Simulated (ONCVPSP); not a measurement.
astatine: excitation energies, all-electron against ONCV

At (Z = 85), optimised norm-conserving Vanderbilt (ONCV), made with ONCVPSP 4.0.1 (PBEsol, scalar-relativistic). Core [Xe] 4f14 5d10, reference 6s2 6p5. Waves: 6s: rc 1.85 bohr, ncon 3, nbas 8, qcut 3.5 1/bohr, local; 6p: rc 2.25 bohr, ncon 4, nbas 8, qcut 4 1/bohr, 1 projector. Local part: the s channel. Core correction: Teter function, fcfact 4, rcfact 1.25.

Energies are relative to the spin-unpolarised reference configuration 6s2 6p5; without spin polarisation the order of configurations can differ from experiment.

| valence configuration | charge | ΔE all-electron (eV) | error AE − PS (meV) |
| --- | --- | --- | --- |
| 6s2 6p4 | +1 | 10.520 | -6.2 |
| 6s2 6p2 | +3 | 56.973 | -88 |

Task: What are ΔE and the potential's error for 6s1 6p6?

Result: ΔE = 12.905 eV all-electron; the error (AE − PS) is -22 meV.

Task: What are ΔE and the potential's error for 6s2 6p3?

Result: ΔE = 29.276 eV all-electron; the error (AE − PS) is -27 meV.

Levels in the configuration 6s2 6p4:

```tsv
level	all-electron (eV)	pseudo (eV)
6s	-27.946	-27.953
6p	-14.512	-14.516
```

Run time: the ONCVPSP run behind this took 2.7 s of wall time on one thread (processor not recorded).
